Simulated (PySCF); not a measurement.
Identify the unknown among the candidates.

All candidates are C3H12OSi2.

| technique | computed result |
| --- | --- |
| Polarisability | 92.9 au [wB97X-D/def2-SVPD] |
| Valence photoelectron | vertical ionisation energy: 10.01 eV [ΔSCF wB97X-D/def2-SVPD] |
| Dipole | 1.24 D [wB97X-D/def2-SVPD] |
| Rotational structure | rotational constants A, B, C: 5.083, 0.893, 0.828 GHz [PBE0-D3(BJ)/def2-SVP] |
| 13C NMR | chemical shifts (computed TMS as zero) by class: 9.6 (1 C), 5.5 (1 C), 0.1 (1 C) ppm [GIAO PBE0/pcSseg-1] |
| Triplet | lowest triplet excitation (Tamm–Dancoff): 7.20 eV [TDA wB97X-D/def2-SVPD] |
| XPS | Si2p3/2 107.0, Si2p3/2 107.1, C1s 290.1, C1s 290.2, C1s 290.8, O1s 537.5, Si1s 1846.9, Si1s 1847.1 eV [ΔSCF SCAN, pcX-2 on the ionised atom, pcseg-1 elsewhere, spin-free X2C, 2p3/2 from a spin–orbit splitting computed afterwards within the 2p shell] |

The electronic properties come from PySCF, for the isolated species, density fitting. Levels stand in brackets. One conformer (not necessarily the lowest) at the PBE0-D3(BJ)/def2-SVP geometry, without solvent, vibrations or thermal averaging. NMR values are class means; diastereotopic atoms form classes of their own.

**Question.** Which candidate is it?
A. `CO[C@@H]([SiH3])C[SiH3]`
B. `CCO[Si@H](C)[SiH3]`
C. `CC[SiH2]O[SiH2]C`
D. `CC[Si@H]([SiH3])OC`

**Answer.** C. It is `CC[SiH2]O[SiH2]C`. Numbering: `[CH3:1][CH2:2][SiH2:3][O:4][SiH2:5][CH3:6]`. Its formula, C3H12OSi2, gives 0 degrees of unsaturation, so no ring and no π bond. 3 carbons fall into 3 classes; from least to most shielded: sp3 carbon bound to silicon [C2] (9.6 ppm), methyl carbon [C1] (5.5 ppm), Si-methyl carbon [C6] (0.1 ppm). The core levels belong to: Si2p3/2 107.0 eV, oxygen-bound silicon [Si3]; Si2p3/2 107.1 eV, oxygen-bound silicon [Si5]; C1s 290.1 eV, sp3 carbon bound to silicon [C2]; C1s 290.2 eV, Si-methyl carbon [C6]; C1s 290.8 eV, methyl carbon [C1]; O1s 537.5 eV, siloxane oxygen [O4]; Si1s 1846.9 eV, oxygen-bound silicon [Si3]; Si1s 1847.1 eV, oxygen-bound silicon [Si5]. The first electron is taken from the HOMO, whose largest Löwdin shares are 0.23 on the sp3 carbon bound to silicon, 0.21 on the siloxane oxygen, 0.15 on an oxygen-bound silicon and 0.07 on an oxygen-bound silicon. The optimised geometry has point group C1 and is an asymmetric top.

The others, at the same levels:
- `CC[Si@H]([SiH3])OC` fails: its computed 13C shifts are 58.5 (1 C), 15.3 (1 C), 11.9 (1 C) ppm, core binding energies are Si2p3/2 106.2, Si2p3/2 106.6, C1s 290.1, C1s 290.7, C1s 292.2, O1s 537.7, Si1s 1845.9, Si1s 1846.4 eV and vertical ionisation energy is 9.36 eV (against 10.01 eV).
- `CCO[Si@H](C)[SiH3]` fails: its computed 13C shifts are 63.7 (1 C), 20.2 (1 C), -1.4 (1 C) ppm, core binding energies are Si2p3/2 106.3, Si2p3/2 106.6, C1s 290.1, C1s 290.6, C1s 292.1, O1s 537.6, Si1s 1846.0, Si1s 1846.5 eV and vertical ionisation energy is 9.71 eV (against 10.01 eV).
- `CO[C@@H]([SiH3])C[SiH3]` fails: its computed vertical ionisation energy is 9.12 eV (against 10.01 eV), lowest triplet excitation (Tamm–Dancoff) is 6.54 eV (against 7.20 eV) and static isotropic polarisability is 99.2 au (against 92.9 au).

Each candidate is one conformer, not necessarily the lowest. The conformers computed, where there is a choice (atom-mapped SMILES and torsion angles):
- `[CH3:1][CH2:2][SiH2:3][O:4][SiH2:5][CH3:6]`: C1–C2–Si3–O4 -177°
- `[CH3:1][CH2:2][Si@H:3]([SiH3:4])[O:5][CH3:6]`: C1–C2–Si3–Si4 176°, C2–Si3–O5–C6 -84°
- `[CH3:1][CH2:2][O:3][Si@H:4]([CH3:5])[SiH3:6]`: C1–C2–O3–Si4 -170°, C2–O3–Si4–C5 -66°
- `[CH3:1][O:2][C@@H:3]([SiH3:4])[CH2:5][SiH3:6]`: C1–O2–C3–Si4 84°, O2–C3–C5–Si6 44°

Cost: 11 timed runs behind this (inputs of 18 atoms) took 18 s to 4.6 min of wall time each (median 1.7 min), on one thread (processor not recorded). Of these: PBE0/pcSseg-1 NMR shielding (3 runs), 18 to 36 s each; PBE0-D3(BJ)/def2-SVP geometry optimisation, 39 s; TDDFT wB97X-D/def2-SVPD (4 runs), 1.7 to 4.6 min each. This isn't a like-for-like benchmark.
